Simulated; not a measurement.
# Energy profile

The step: CH₆O₃Si ([CH3][O][SiH]([OH])[OH]) → SiH₂O₂ ([OH][Si][OH]) + CH₄O ([CH3][OH]); bonds formed: O2–H4; bonds broken: Si1–O2, Si1–H4 (atoms numbered as in the saddle structure below).

Si1  (-0.613, -0.328, 1.107)
O2  (0.898, -0.359, 0.036)
C3  (1.242, 0.624, -0.941)
H4  (1.013, -0.134, 1.268)
O5  (-1.477, 0.955, 0.543)
O6  (-1.540, -1.612, 0.631)
H7  (0.761, 0.360, -1.884)
H8  (0.900, 1.616, -0.636)
H9  (2.324, 0.623, -1.076)
H10  (-2.249, 0.731, 0.016)
H11  (-1.258, -2.476, 0.937)
(Å)

Electronic energies by CCSD(T) at an estimated basis limit (MP2 extrapolated from triple and quadruple zeta, plus CCSD(T) − MP2 in triple zeta), on PBE0-D4/def2-TZVP structures; CH6O3Si, closed shell; no counterpoise correction. Basis: def2-TZVPP and def2-QZVPP; cores frozen in the correlated methods. Extrapolation: Hartree–Fock as exp(−7.88 √X), correlation as X^−2.97.

Task: Give the profile in eV, counted from the start structure. (An estimate is asked for; the value comes from the calculation.)

Result: Computed:
```json
{"point": "start structure", "eV": "0.000"}
{"point": "saddle", "eV": "3.491"}
{"point": "end structure", "eV": "2.352"}
{"point": "separated: SiH2O2 (linked as [OH][Si][OH]; Si1, O5, O6, H10, H11; singlet) + CH4O (linked as [CH3][OH]; O2, C3, H4, H7, H8, H9; singlet)", "eV": "2.619"}
```

T1 diagnostic: at most 0.015.

Losses and insertions of silylenes and their heavier kin drive the gas-phase chemistry of silicon and germanium vapour deposition.

For scale, one of the runs: CCSD(T)/def2-TZVPP, 250 basis functions, launched by `dft run in.yaml --threads 8 --pin off --events-out ev --progress --plain --max-ram 19148MiB`. Hardware: 8 CPU threads of an Intel Xeon 6975P-C, shared host. Wall time 21 s; peak host memory 6.3 GiB.
